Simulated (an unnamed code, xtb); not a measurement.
One start, two levels: FH3O2Si2, drawn as O[Si]O[SiH2]F.

```xyz
8

Si     0.4118    -0.9973     0.7824
O      0.4524    -0.7437    -0.9184
Si     0.4315     0.9614    -1.1308
O     -1.1896     1.4996    -1.2959
F     -1.0870    -0.5299     1.4020
H      0.6111    -2.4282     1.0552
H      1.4891    -0.2480     1.4509
H     -1.1192     2.4860    -1.3456
```
Charge 0, spin multiplicity 1.

With GFN2-xTB in xtb the first stationary point (minimum) lies 1.14 eV below the start; the intended bonds are there; point group Cs.

Problem. What does PBE0/def2-TZVP, restricted in the unnamed code give from the same start?

Solution. The same connectivity: the first stationary point (minimum) lies 0.93 eV below the start; the intended bonds are there; point group C1.
Bonds (Å): Si1–O2 1.633, Si1–F5 1.593, Si1–H6 1.478, Si1–H7 1.477, O2–Si3 1.645, Si3–O4 1.656, O4–H8 0.961; angles (°): O2–Si1–F5 109.4, O2–Si1–H6 111.1, O2–Si1–H7 108.2, F5–Si1–H6 107.9, F5–Si1–H7 107.5, H6–Si1–H7 112.8, Si1–O2–Si3 144.6, O2–Si3–O4 99.5, Si3–O4–H8 116.1. PBE0: Another start of this set ends 1.35 eV lower at this level (F[SiH]1O[SiH2]O1; Cs). Bonds are judged by distance (1.2 times the sum of covalent radii, 1.32 for bridging hydrogen, 1.5 where pieces are held stiffly; atoms across a flat four-ring of two O, N, S or halogen bridges, and doubly bridged s-block atoms, are not joined).
